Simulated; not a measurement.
Values are calculated unless marked as measured or tabulated.
The uranium ion U80+, 12 electrons, occupied as [Ne] 3s2.

Level of theory: scalar-relativistic Kohn-Sham, BLYP, spin-polarised, spherical densities, finite nucleus; Fermi nuclear charge, rms radius 5.8571 fm (a radial shooting solver on a logarithmic mesh with Libxc functionals).

Energy parts (hartree):
part                       energy
total                 -18983.8249
kinetic                23549.6641
electron-nucleus      -43587.3635
Hartree                 1249.1894
exchange-correlation    -195.3148

Orbitals (lengths in bohr, moments of r in powers of bohr; r(90%) holds 90 % of the orbital's charge):
| orbital | occ. | eigenvalue (hartree) | r(90%) | <r^2> |
|---|---|---|---|---|
| 1s | 2 | -4553.497 | 0.0253 | 0.0002616 |
| 2s | 2 | -1075.263 | 0.0883 | 0.003815 |
| 2p | 6 | -942.3710 | 0.0857 | 0.003374 |
| 3s | 2 | -439.5920 | 0.200 | 0.02152 |
| 3p | 0 | -401.1888 | 0.205 | 0.02208 |
| 4s | 0 | -236.3066 | 0.365 | 0.07505 |

The highest occupied level is 3s at -11961.9 eV. Summed over all electrons, <r^2> = 0.07144 bohr^2, which gives a Langevin (diamagnetic) susceptibility term of -0.0566 x 10^-6 cm^3/mol. The electron density at the nucleus is 6.763e+06 e/bohr^3 (large components only).

Cost: the calculation behind this took 0.11 s of wall time on one thread (processor not recorded).
